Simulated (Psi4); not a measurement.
H3O2 (SMILES O[OH2+]), charge +1, singlet, geometry from GFN2-xTB.

Psi4 was given this input:
```
memory 2 GB

molecule {
1 1
O     0.13464923    0.56165021   -0.32045018
O    -0.15653641   -0.64820873    0.35880197
H     1.08363793    0.77080803   -0.07973702
H    -0.42483443   -1.31694617   -0.30866757
H    -0.48370607    1.23860633    0.08159027
}

set {
  basis 3-21g
}

energy('m11')
print_variables()
```

### Question
What does this run give for the total energy, nuclear repulsion energy?

### Answer

The total energy comes out as -150.848065 Ha and the nuclear repulsion energy is 43.9227 Eh.
